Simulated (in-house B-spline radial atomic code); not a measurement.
**Hs⁺: [Rn] 5f14 6d5 7s2**

Computed with a radial B-spline atomic code at the basis-set limit: Dirac-Kohn-Sham PBE, spherical fractional occupations, Fermi nucleus of rms radius 5.96664 fm.

Z_r = [3n² - l(l+1)]/(2<r>); Z_e = n√(-2ε); the last column is Slater's effective charge. Values are occupation-weighted means over j. An effective charge above Z reflects the relativistic contraction of the inner shells.

```tsv
shell	electrons	ε (eV)	<r> (bohr)	Z_r	Z_e	Slater
1s	2	-173480	0.01052	142.57	112.92	107.70
2s	2	-34632	0.04319	138.92	100.90	103.85
2p	6	-27795	0.04232	118.15	90.40	103.85
3s	2	-9183	0.1139	118.55	77.94	96.75
3p	6	-7312.8	0.1207	103.58	69.55	96.75
3d	10	-5660.3	0.1133	92.71	61.19	86.85
4s	2	-2568.5	0.2447	98.10	54.96	80.25
4p	6	-1951	0.2683	85.73	47.90	80.25
4d	10	-1347.1	0.281	74.74	39.80	68.85
4f	14	-835.59	0.2685	67.03	31.35	57.45
5s	2	-643.2	0.4883	76.80	34.38	50.35
5p	6	-436.88	0.5543	65.85	28.33	50.35
5d	10	-226.8	0.6384	54.04	20.41	36.85
6s	2	-113.7	1.028	52.53	17.34	18.35
6p	6	-60.775	1.276	41.53	12.68	18.35
5f	14	-52.228	0.8046	39.15	9.80	25.45
7s	2	-15.689	2.608	28.18	7.52	4.60
6d	5	-14.175	1.964	25.96	6.12	6.60
```

The least bound orbital is 6d5/2 at -13.32 eV, while the most diffuse is 7s1/2 (<r> = 2.608 bohr against 2.02 bohr): energy order and size order differ.

Spin-orbit splittings of the orbital energies (j = l + 1/2 above j = l - 1/2 when positive): 2p 8832 eV, 3p 2117 eV, 3d 378.3 eV, 4p 594.1 eV, 4d 99.61 eV, 4f 28.84 eV, 5p 164.5 eV, 5d 23.75 eV, 6p 30.6 eV, 5f 4.492 eV, 6d 2.136 eV.

For the 1s electron the small component carries 18.8 % of the norm, the zero-frequency Breit interaction raises the level by 915.5 eV, self-energy by 703.4 eV, and vacuum polarisation lowers it by 230 eV.

The run behind this took 2.1 s of wall time on one thread (processor not recorded).
